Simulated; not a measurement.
The numbers below are computed, except where a source is named.
Q: These are the eigenvalues of the occupied orbitals of an atom or ion with whole-number occupations (hartree). Level of theory: scalar-relativistic Kohn-Sham, BLYP, spin-polarised, spherical densities, point nucleus (a radial shooting solver on a logarithmic mesh with Libxc functionals).

1s up: -3429.225
1s down: -3429.224
2s up: -619.3541
2s down: -619.3535
2p up: -528.2349
2p down: -528.2338
3s up: -150.7194
3s down: -150.7186
3p up: -124.7900
3p down: -124.7890
3d up: -99.19369
3d down: -99.19276
4s up: -35.45852
4s down: -35.45699
4p up: -26.96793
4p down: -26.96632
4d up: -17.40261
4d down: -17.40081
4f up: -6.90168
4f down: -6.89965
5s up: -6.85897
5s down: -6.85453
5p up: -4.44049
5p down: -4.43601
5d up: -1.75802
5d down: -1.74786
6s up: -1.13863
6s down: -1.09589
6p up: -0.67320
7d up: -0.11171

Which element is it, and in what charge state? The configuration may be excited. Open shells, if any, are filled with parallel spins first.

A: Z = 84, polonium, charge +1: Po+ in [Hg] 6p2 7d1. The list shows which subshells hold electrons but not how many an open one holds; the 1s level, -3429.2 hartree, gives Z - s = 82.8 by -(Z - s)^2/2, which with screening and relativity narrows Z to a few neighbours, and the depths of the outer levels then fix element, charge and occupations together.

Run time: the calculation behind this needed 0.47 s (wall time) on one thread (processor not recorded).
